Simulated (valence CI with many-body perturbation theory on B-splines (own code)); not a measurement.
Energy levels of Rf XXXIII

Computed by relativistic CI+MBPT: four valence electrons over a frozen Dirac-Fock core [Xe] 4f14, radial functions for each j: 7 s, 7 p, 8 d, 6 f, 4 g, 1 h, with the one-electron correlation potential Σ1 (screened to all orders), the two-electron term Σ2, the three-electron term Σ3, Breit, model QED; selected single and double excitations, second order for the rest, scaled by the run's own slope (own B-spline code, finite nucleus).

The last digits are not significant, and no measured levels were compared; by estimate large intervals hold to a few tenths of a per cent, small ones and those within an open d or f shell to about a per cent. The list stops below the first excitations out of the core.

Levels 1 to 34 of 34, with energies above the lowest level, (5d3/2^4) J=0. "Leading %" is the weight of the configuration and term that name the level; weights of strongly mixed levels are sums over their largest components and can fall short. In the jj column 3d3/2^4 stands for four electrons in 3d with j = 3/2. Lifetimes count E1, E2, E3, M1 and M2 decay at the calculated energies, and are blank where another channel may lead or the interval is too uncertain; long ones can be off by a factor of two.

| No. | Configuration | Term | J | E (cm⁻¹) | Leading % | Lifetime | Second component | Leading jj |
| --- | --- | --- | --- | --- | --- | --- | --- | --- |
| 1 | 5d⁴ | ³P | 0 | 0 | 61 |  | 25 % 5d⁴ ⁵D | 5d3/2^4 (99 %) |
| 2 | 5d⁴ | ⁵D | 1 | 178000 | 56 | 7.35 μs | 44 % 5d⁴ ³P | 5d3/2^3 5d5/2 (99 %) |
| 3 | 5d⁴ | ³F | 4 | 207890 | 28 |  | 25 % 5d⁴ ¹G | 5d3/2^3 5d5/2 (99 %) |
| 4 | 5d⁴ | ⁵D | 2 | 213050 | 29 | 1.02 ms | 19 % 5d⁴ ³D | 5d3/2^3 5d5/2 (97 %) |
| 5 | 5d⁴ | ³F | 3 | 220110 | 31 | 57.9 ms | 20 % 5d⁴ ³G | 5d3/2^3 5d5/2 (98 %) |
| 6 | 5d⁴ | ⁵D | 2 | 376580 | 57 | 4.30 μs | 14 % 5d⁴ ³P | 5d3/2^2 5d5/2^2 (97 %) |
| 7 | 5d⁴ | ⁵D | 0 | 376850 | 67 | 3.14 μs | 23 % 5d⁴ ¹S | 5d3/2^2 5d5/2^2 (99 %) |
| 8 | 5d⁴ | ³H | 4 | 385420 | 40 | 7.27 μs | 34 % 5d⁴ ⁵D | 5d3/2^2 5d5/2^2 (99 %) |
| 9 | 5d⁴ | ⁵D | 3 | 387620 | 49 | 7.32 μs | 29 % 5d⁴ ³G | 5d3/2^2 5d5/2^2 (97 %) |
| 10 | 5d⁴ | ³H | 5 | 398730 | 66 | 14.6 μs | 34 % 5d⁴ ³G | 5d3/2^2 5d5/2^2 (100 %) |
| 11 | 5d⁴ | ³D | 1 | 407540 | 44 | 7.72 μs | 39 % 5d⁴ ³P | 5d3/2^2 5d5/2^2 (98 %) |
| 12 | 5d⁴ | ¹I | 6 | 407690 | 55 | 10.8 ms | 45 % 5d⁴ ³H | 5d3/2^2 5d5/2^2 (100 %) |
| 13 | 5d⁴ | ³F | 3 | 414750 | 45 | 11.2 μs | 21 % 5d⁴ ³G | 5d3/2^2 5d5/2^2 (99 %) |
| 14 | 5d⁴ | ³G | 4 | 418470 | 52 | 34.7 μs | 40 % 5d⁴ ¹G | 5d3/2^2 5d5/2^2 (99 %) |
| 15 | 5d⁴ | ³F | 2 | 420500 | 34 | 23.3 μs | 29 % 5d⁴ ³P | 5d3/2^2 5d5/2^2 (98 %) |
| 16 | 5d⁴ | ³F | 2 | 448760 | 53 | 6.29 μs | 28 % 5d⁴ ³P | 5d3/2^2 5d5/2^2 (98 %) |
| 17 | 5d⁴ | ³F | 4 | 459250 | 64 | 22.9 μs | 30 % 5d⁴ ¹G | 5d3/2^2 5d5/2^2 (98 %) |
| 18 | 5d⁴ | ¹D | 2 | 486880 | 48 | 93.7 μs | 26 % 5d⁴ ³P | 5d3/2^2 5d5/2^2 (97 %) |
| 19 | 5d⁴ | ¹S | 0 | 523860 | 51 | 19.9 μs | 48 % 5d⁴ ³P | 5d3/2^2 5d5/2^2 (93 %) |
| 20 | 5d⁴ | ⁵D | 4 | 584770 | 41 | 3.50 μs | 23 % 5d⁴ ³H | 5d3/2 5d5/2^3 (98 %) |
| 21 | 5d⁴ | ³F | 3 | 586590 | 40 | 3.14 μs | 34 % 5d⁴ ⁵D | 5d3/2 5d5/2^3 (98 %) |
| 22 | 5d⁴ | ³D | 1 | 597680 | 46 | 2.55 μs | 30 % 5d⁴ ³P | 5d3/2 5d5/2^3 (98 %) |
| 23 | 5d⁴ | ³G | 5 | 603150 | 66 | 6.27 μs | 34 % 5d⁴ ³H | 5d3/2 5d5/2^3 (100 %) |
| 24 | 5d⁴ | ³H | 6 | 606030 | 55 | 7.50 μs | 45 % 5d⁴ ¹I | 5d3/2 5d5/2^3 (100 %) |
| 25 | 5d⁴ | ³F | 2 | 619060 | 45 | 4.02 μs | 36 % 5d⁴ ³P | 5d3/2 5d5/2^3 (98 %) |
| 26 | 5d⁴ | ³D | 3 | 624150 | 36 | 5.32 μs | 29 % 5d⁴ ¹F | 5d3/2 5d5/2^3 (99 %) |
| 27 | 5d⁴ | ¹S | 0 | 639580 | 70 | 6.76 μs | 25 % 5d⁴ ³P | 5d3/2 5d5/2^3 (91 %) |
| 28 | 5d⁴ | ³P | 1 | 654150 | 87 | 4.47 μs | 10 % 5d⁴ ³D | 5d3/2 5d5/2^3 (99 %) |
| 29 | 5d⁴ | ³F | 3 | 655770 | 63 | 6.22 μs | 33 % 5d⁴ ¹F | 5d3/2 5d5/2^3 (100 %) |
| 30 | 5d⁴ | ¹G | 4 | 658820 | 62 | 5.72 μs | 24 % 5d⁴ ³F | 5d3/2 5d5/2^3 (98 %) |
| 31 | 5d⁴ | ¹D | 2 | 664700 | 56 | 6.19 μs | 27 % 5d⁴ ³P | 5d3/2 5d5/2^3 (95 %) |
| 32 | 5d⁴ | ³F | 4 | 807410 | 46 | 2.50 μs | 21 % 5d⁴ ¹G | 5d5/2^4 (99 %) |
| 33 | 5d⁴ | ¹D | 2 | 827120 | 30 | 2.45 μs | 25 % 5d⁴ ³D | 5d5/2^4 (97 %) |
| 34 | 5d⁴ | ³P | 0 | 881030 | 56 | 2.05 μs | 40 % 5d⁴ ¹S | 5d5/2^4 (96 %) |

The ionisation energy to 5d³ ⁴F3/2 of the next ion comes out as 1037.2 eV (NIST: 1036 ± 4 eV (theoretical)). All 34 levels together are meant to be complete up to 882700 cm⁻¹.

Time and hardware: the calculation behind this took 1.8 min of wall time on one thread of Intel Xeon at 2.3 GHz. The host was shared with other jobs.
